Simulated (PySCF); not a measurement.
C4H4BN, SMILES C#CB1C=NC1.

Coordinates come from a B3LYP-D3(BJ)/def2-SVP optimisation. The structure was generated by enumeration, and PubChem lists no compound with its InChIKey, so it may never have been made.

Level of theory: PBE/def2-TZVP (PySCF).

```yaml
total_energy: -234.08757 hartree
highest_occupied_level: -6.03 eV
lowest_empty_level: -3.08 eV
orbital_gap: 2.94 eV
dipole_moment: 1.42 D
quadrupole, principal values (traceless, Buckingham form, about the centre of nuclear charge): -6.73, 0.99, 5.74 D·Å
mean_static_polarisability: 66.8 bohr³ (9.89 Å³)
polarisability_principal_values: 43.7, 59.0, 97.5 bohr³
```
